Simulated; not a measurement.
## Nudged elastic band run: Cl2GaH3

Input file:

```yaml
crystal:
  periodic: [false, false, false]
  atoms:
    - { symbol: Ga, position_ang: [-0.009308, 0.286021, 0.137141] }
    - { symbol: Cl, position_ang: [-0.092116, 0.869163, 2.228978] }
    - { symbol: H, position_ang: [1.333584, -0.044196, -0.583187] }
    - { symbol: Cl, position_ang: [-1.909586, 0.308995, -0.911625] }
    - { symbol: H, position_ang: [-0.227344, -2.486522, 0.63398] }
    - { symbol: H, position_ang: [-0.118731, -2.188261, 1.333113] }
basis:
  gaussian: { orbitals: def2-SVP }
hamiltonian:
  xc: blyp
  dispersion: d4
neb:
  order_check: false
  images: 5
  f_tol: 0.05
  max_iterations: 60
  final_atoms:
    - { symbol: Ga, position_ang: [0.29002135, -0.88548819, -0.236974] }
    - { symbol: Cl, position_ang: [-0.05339947, -0.12043528, 2.44262423] }
    - { symbol: H, position_ang: [1.35853294, 0.1817913, -0.65971836] }
    - { symbol: Cl, position_ang: [-1.82690681, -0.12292032, -0.40993339] }
    - { symbol: H, position_ang: [0.36558992, -2.43991615, -0.04372864] }
    - { symbol: H, position_ang: [-1.15733893, 0.13216864, 1.74613017] }
  initial_path:
    images:
      - { positions_ang: [[-0.009308, 0.286021, 0.137141], [-0.092116, 0.869163, 2.228978], [1.333584, -0.044196, -0.583187], [-1.909586, 0.308995, -0.911625], [-0.227344, -2.486522, 0.63398], [-0.118731, -2.188261, 1.333113]] }
      - { positions_ang: [[-0.00299985, 0.18758595, 0.08911442], [-0.05746635, 0.58727037, 2.34693633], [1.34515959, -0.04427049, -0.65303139], [-1.91666012, 0.21016468, -0.98296459], [-0.23886842, -2.24279484, 0.62436478], [-0.15266584, -1.95275568, 1.41398046]] }
      - { positions_ang: [[0.00330829, 0.08915091, 0.04108783], [-0.0228167, 0.30537774, 2.46489466], [1.35673517, -0.04434498, -0.72287578], [-1.92373424, 0.11133437, -1.05430418], [-0.25039284, -1.99906768, 0.61474955], [-0.18660069, -1.71725036, 1.49484791]] }
      - { positions_ang: [[0.00961644, -0.00928414, -0.00693875], [0.01183295, 0.02348511, 2.58285299], [1.36831076, -0.04441946, -0.79272016], [-1.93080836, 0.01250405, -1.12564377], [-0.26191726, -1.75534052, 0.60513433], [-0.22053553, -1.48174503, 1.57571537]] }
      - { positions_ang: [[0.10308474, -0.30135216, -0.08361717], [-0.00991119, -0.02448835, 2.53611007], [1.36505149, 0.03098412, -0.74838623], [-1.89617451, -0.03263741, -0.88707364], [-0.0527482, -1.9835324, 0.38884667], [-0.53280333, -0.94377381, 1.6325203]] }
      - { positions_ang: [[0.19655305, -0.59342017, -0.16029559], [-0.03165533, -0.07246182, 2.48936715], [1.36179221, 0.10638771, -0.7040523], [-1.86154066, -0.07777887, -0.64850352], [0.15642086, -2.21172428, 0.17255902], [-0.84507113, -0.40580258, 1.68932524]] }
      - { positions_ang: [[0.29002135, -0.88548819, -0.236974], [-0.05339947, -0.12043528, 2.44262423], [1.35853294, 0.1817913, -0.65971836], [-1.82690681, -0.12292032, -0.40993339], [0.36558992, -2.43991615, -0.04372864], [-1.15733893, 0.13216864, 1.74613017]] }
```

Launched with:

```bash
$ dft run input.yaml --threads 2 --pin off --max-ram 3072MiB --backend cpu --events-out ev --progress --plain --runs-dir out
```

Output, in part (warnings, iteration lines, the closing report on the highest movable image, with atoms numbered from 0):

```
NEB end point (image 0): max|allowed force component| = 1.591e-2 eV/Å (the criterion of neb.relax_end_points is 1.000e-2)
NEB end point (image 6): max|allowed force component| = 1.024e-2 eV/Å (the criterion of neb.relax_end_points is 1.000e-2)
NEB iter   1: max|band force component| = 3.579e0 eV/Å  barrier→ = 1.7747 eV  barrier← = 1.0686 eV  Δτ_max = 0.2000 Å  (168 SCF iters)
NEB iter   2: max|band force component| = 1.534e0 eV/Å  barrier→ = 1.1969 eV  barrier← = 0.4908 eV  Δτ_max = 0.1969 Å  (142 SCF iters)
NEB iter   3: max|band force component| = 7.371e-1 eV/Å  barrier→ = 1.3925 eV  barrier← = 0.6864 eV  Δτ_max = 0.2000 Å  (138 SCF iters)
NEB iter   4: max|band force component| = 1.533e0 eV/Å  barrier→ = 1.2749 eV  barrier← = 0.5688 eV  Δτ_max = 0.0999 Å  (143 SCF iters)
NEB iter   5: max|band force component| = 6.426e-1 eV/Å  barrier→ = 1.0809 eV  barrier← = 0.3749 eV  Δτ_max = 0.1976 Å  (128 SCF iters)
NEB iter   6: max|band force component| = 2.345e0 eV/Å  barrier→ = 1.1589 eV  barrier← = 0.4529 eV  Δτ_max = 0.0995 Å  (134 SCF iters)
NEB iter   7: max|band force component| = 5.878e-1 eV/Å  barrier→ = 1.1801 eV  barrier← = 0.4740 eV  CI = image 2  Δτ_max = 0.1531 Å  (127 SCF iters)
NEB iter   8: max|band force component| = 2.563e-1 eV/Å  barrier→ = 1.2238 eV  barrier← = 0.5177 eV  CI = image 2  Δτ_max = 0.0439 Å  (134 SCF iters)
NEB iter   9: max|band force component| = 1.597e-1 eV/Å  barrier→ = 1.2153 eV  barrier← = 0.5093 eV  CI = image 2  Δτ_max = 0.1097 Å  (128 SCF iters)
NEB iter  10: max|band force component| = 2.699e-1 eV/Å  barrier→ = 1.2148 eV  barrier← = 0.5087 eV  CI = image 2  Δτ_max = 0.0555 Å  (126 SCF iters)
NEB iter  11: max|band force component| = 8.760e-2 eV/Å  barrier→ = 1.2147 eV  barrier← = 0.5086 eV  CI = image 2  Δτ_max = 0.0161 Å  (110 SCF iters)
NEB iter  12: max|band force component| = 2.459e-2 eV/Å  barrier→ = 1.2147 eV  barrier← = 0.5086 eV  CI = image 2  Δτ_max = 0.0000 Å  (228 SCF iters)
Total energy: -77460.08385548 eV, -2846.6055773581 hartree
Atom 0 at    -0.022461    -0.364985    -0.124019 Å, force    -0.000576     0.001729    -0.001777 eV/Å
Atom 1 at    -0.111455     0.030332     2.378153 Å, force    -0.001607    -0.000684    -0.000790 eV/Å
Atom 2 at     1.380273     0.049769    -0.662011 Å, force    -0.000864    -0.000679    -0.000294 eV/Å
Atom 3 at    -1.931477     0.221938    -0.977702 Å, force     0.001716     0.000373     0.001375 eV/Å
Atom 4 at    -0.165363    -1.897017     0.634061 Å, force     0.000459    -0.001476     0.000850 eV/Å
Atom 5 at    -0.173018    -1.294838     1.589918 Å, force     0.000871     0.000737     0.000635 eV/Å
Dipole moment:     0.270500    -0.209136    -0.023307 e Å
```

It converged. A vibrational analysis at the climbing image gives one clearly imaginary mode, 830i cm⁻¹: a first-order saddle point. The orbitals stay closed-shell, which can raise the energy where a bond breaks towards radicals; this wasn't checked here.

Final band (atoms are numbered from 1 in the order of the input):

```json
{"image": "0", "path coordinate (Å)": "0.00", "energy (kcal/mol)": "0.0", "H5–H6 (Å)": "0.77", "Ga1–H5 (Å)": "2.83", "Cl2–H6 (Å)": "3.19"}
{"image": "1", "path coordinate (Å)": "0.81", "energy (kcal/mol)": "4.7", "H5–H6 (Å)": "0.78", "Ga1–H5 (Å)": "2.24", "Cl2–H6 (Å)": "2.32"}
{"image": "2", "path coordinate (Å)": "1.63", "energy (kcal/mol)": "28.0", "H5–H6 (Å)": "1.13", "Ga1–H5 (Å)": "1.72", "Cl2–H6 (Å)": "1.54"}
{"image": "3", "path coordinate (Å)": "2.45", "energy (kcal/mol)": "20.6", "H5–H6 (Å)": "2.10", "Ga1–H5 (Å)": "1.59", "Cl2–H6 (Å)": "1.31"}
{"image": "4", "path coordinate (Å)": "3.27", "energy (kcal/mol)": "19.2", "H5–H6 (Å)": "3.02", "Ga1–H5 (Å)": "1.57", "Cl2–H6 (Å)": "1.30"}
{"image": "5", "path coordinate (Å)": "4.09", "energy (kcal/mol)": "18.3", "H5–H6 (Å)": "3.39", "Ga1–H5 (Å)": "1.57", "Cl2–H6 (Å)": "1.31"}
{"image": "6", "path coordinate (Å)": "4.91", "energy (kcal/mol)": "16.3", "H5–H6 (Å)": "3.48", "Ga1–H5 (Å)": "1.57", "Cl2–H6 (Å)": "1.33"}
```

Run time: 59 s on 2 threads of Arm Neoverse V2 (shared host), peak memory 0.14 GiB.
